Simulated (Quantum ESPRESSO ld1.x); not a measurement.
Input file for ld1.x (Quantum ESPRESSO 7.5):

```
 &input
    atom='Fm',
    iswitch=1,
    rel=2,
    dft='PBESOL',
    config='[Kr] 4d10 4f7 5s0 5p0',
    rel_dist='average',
    verbosity='high',
    lsmall=.true.,
    prefix='ld1',
    max_out_wfc=37,
    file_charge='ld1.rho',
 /
```

Output (excerpt):

```
     Program LD1 v.7.5 starts

     --------------------------- All-electron run ----------------------------

     dirac relativistic calculation

     atomic number is100.00
     dft =PBESOL   lsd =0 sic =0 latt =0  beta=0.20 tr2=1.0E-14
     Exchange-correlation= PBESOL
                           (   1   4  10   8   0   0   0)
     mesh =2153 r(mesh) = 100.56757 a.u. xmin = -8.00 dx = 0.00800
     1 Ry =  13.60569312 eV, c = 137.03599908

     n l j   nl                  e(Ry)          e(Ha)          e(eV)
     Spin orbit split results
     1 0 0.5 1S 1( 2.00)  -10627.728628351   -5313.864314175-144597.6143118
     2 0 0.5 2S 1( 2.00)   -2172.349525815   -1086.174762907 -29556.3210041
     2 1 0.5 2P 1( 2.00)   -2104.290107643   -1052.145053822 -28630.3254463
     2 1 1.5 2P 1( 4.00)   -1673.776923578    -836.888461789 -22772.8951786
     3 0 0.5 3S 1( 2.00)    -671.746510563    -335.873255282  -9139.5768792
     3 1 0.5 3P 1( 2.00)    -641.300396537    -320.650198268  -8725.3363949
     3 1 1.5 3P 1( 4.00)    -538.937683802    -269.468841901  -7332.6207382
     4 0 0.5 4S 1( 2.00)    -277.187232517    -138.593616259  -3771.3244232
     4 1 0.5 4P 1( 2.00)    -263.273165881    -131.636582941  -3582.0139025
     4 1 1.5 4P 1( 4.00)    -232.652665704    -116.326332852  -3165.4007738
     3 2 1.5 3D 1( 4.00)    -493.263375566    -246.631687783  -6711.1901168
     3 2 2.5 3D 1( 6.00)    -473.569959188    -236.784979594  -6443.2475370
     4 2 1.5 4D 1( 4.00)    -211.519806335    -105.759903167  -2877.8735744
     4 2 2.5 4D 1( 6.00)    -205.793313846    -102.896656923  -2799.9606750
     4 3 2.5 4F 1( 3.00)    -179.237920232     -89.618960116  -2438.6561387
     4 3 3.5 4F 1( 4.00)    -177.504988533     -88.752494266  -2415.0784018
     5 0 0.5 5S 1( 0.00)    -148.165522217     -74.082761109  -2015.8946267
     5 1 0.5 5P 1( 0.00)    -141.677249551     -70.838624775  -1927.6171799
     5 1 1.5 5P 1( 0.00)    -129.841815421     -64.920907711  -1766.5878952
     Averaged results
     1 0     1S 1( 2.00)  -10627.728628351   -5313.864314175-144597.6143118
     2 0     2S 1( 2.00)   -2172.349525815   -1086.174762907 -29556.3210041
     2 1     2P 1( 6.00)   -1817.281318266    -908.640659133 -24725.3719345
     3 0     3S 1( 2.00)    -671.746510563    -335.873255282  -9139.5768792
     3 1     3P 1( 6.00)    -573.058588047    -286.529294024  -7796.8592905
     4 0     4S 1( 2.00)    -277.187232517    -138.593616259  -3771.3244232
     4 1     4P 1( 6.00)    -242.859499097    -121.429749548  -3304.2718167
     3 2     3D 1(10.00)    -481.447325739    -240.723662869  -6550.4245689
     4 2     4D 1(10.00)    -208.083910842    -104.041955421  -2831.1258347
     4 3     4F 1( 7.00)    -178.247673547     -89.123836773  -2425.1831462
     5 0     5S 1( 0.00)    -148.165522217     -74.082761109  -2015.8946267
     5 1     5P 1( 0.00)    -133.786960131     -66.893480065  -1820.2643234

     final scf error:  6.6E-15 reached in  37 iterations

     Etot =  -67046.924498 Ry,  -33523.462249 Ha, -912219.879564 eV

     Ekin =   87664.603310 Ry,   43832.301655 Ha, 1192737.690386 eV
     Encl = -169678.429143 Ry,  -84839.214572 Ha,-2308592.636512 eV
     Eh   =   15901.989529 Ry,    7950.994765 Ha,  216357.589580 eV
     Exc  =    -935.088195 Ry,    -467.544097 Ha,  -12722.523018 eV

     normalization and overlap integrals

     s(1S/1S) =  1.000000  <r> =   0.0120  <r2> =    0.0002  r(max) =   0.0069
     LC norm =  0.84395432 + SC norm =  0.15604568 =  1.00000000
     s(2S/2S) =  1.000000  <r> =   0.0494  <r2> =    0.0030  r(max) =   0.0422
     LC norm =  0.96258077 + SC norm =  0.03741923 =  1.00000000
     s(2P/2P) =  1.000000  <r> =   0.0395  <r2> =    0.0020  r(max) =   0.0302
     LC norm =  0.96246314 + SC norm =  0.03753686 =  1.00000000
     s(2P/2P) =  1.000000  <r> =   0.0509  <r2> =    0.0032  r(max) =   0.0396
     LC norm =  0.96949731 + SC norm =  0.03050269 =  1.00000000
     s(3S/3S) =  1.000000  <r> =   0.1287  <r2> =    0.0191  r(max) =   0.1204
     LC norm =  0.98691541 + SC norm =  0.01308459 =  1.00000000
     s(3P/3P) =  1.000000  <r> =   0.1203  <r2> =    0.0170  r(max) =   0.1111
     LC norm =  0.98697361 + SC norm =  0.01302639 =  1.00000000
     s(3P/3P) =  1.000000  <r> =   0.1403  <r2> =    0.0229  r(max) =   0.1304
     LC norm =  0.98901929 + SC norm =  0.01098071 =  1.00000000
     s(4S/4S) =  1.000000  <r> =   0.2695  <r2> =    0.0821  r(max) =   0.2615
     LC norm =  0.99471653 + SC norm =  0.00528347 =  1.00000000
     s(4P/4P) =  1.000000  <r> =   0.2655  <r2> =    0.0803  r(max) =   0.2574
     LC norm =  0.99481333 + SC norm =  0.00518667 =  1.00000000
     s(4P/4P) =  1.000000  <r> =   0.2988  <r2> =    0.1013  r(max) =   0.2902
     LC norm =  0.99554199 + SC norm =  0.00445801 =  1.00000000
     s(3D/3D) =  1.000000  <r> =   0.1203  <r2> =    0.0170  r(max) =   0.1001
     LC norm =  0.98915237 + SC norm =  0.01084763 =  1.00000000
     s(3D/3D) =  1.000000  <r> =   0.1260  <r2> =    0.0185  r(max) =   0.1042
     LC norm =  0.98963095 + SC norm =  0.01036905 =  1.00000000
     s(4D/4D) =  1.000000  <r> =   0.2883  <r2> =    0.0954  r(max) =   0.2766
     LC norm =  0.99573127 + SC norm =  0.00426873 =  1.00000000
     s(4D/4D) =  1.000000  <r> =   0.2972  <r2> =    0.1012  r(max) =   0.2856
     LC norm =  0.99589516 + SC norm =  0.00410484 =  1.00000000
     s(4F/4F) =  1.000000  <r> =   0.2715  <r2> =    0.0840  r(max) =   0.2320
     LC norm =  0.99621239 + SC norm =  0.00378761 =  1.00000000
     s(4F/4F) =  1.000000  <r> =   0.2755  <r2> =    0.0863  r(max) =   0.2357
     LC norm =  0.99627893 + SC norm =  0.00372107 =  1.00000000
     s(5S/5S) =  1.000000  <r> =   0.4859  <r2> =    0.2638  r(max) =   0.4921
     LC norm =  0.99748018 + SC norm =  0.00251982 =  1.00000000
     s(5P/5P) =  1.000000  <r> =   0.4889  <r2> =    0.2682  r(max) =   0.4960
     LC norm =  0.99754389 + SC norm =  0.00245611 =  1.00000000
     s(5P/5P) =  1.000000  <r> =   0.5338  <r2> =    0.3194  r(max) =   0.5460
     LC norm =  0.99778779 + SC norm =  0.00221221 =  1.00000000

     LC charge = 52.10751268 + SC charge =  0.89248732 = 53.00000000

     ------------------------ End of All-electron run ------------------------
```

Run on one thread of a shared host, so times are rough (Intel(R) Xeon(R) Processor @ 2.60GHz): 0.73 s of CPU time, 0.76 s wall, 37 iterations on 2153 mesh points.
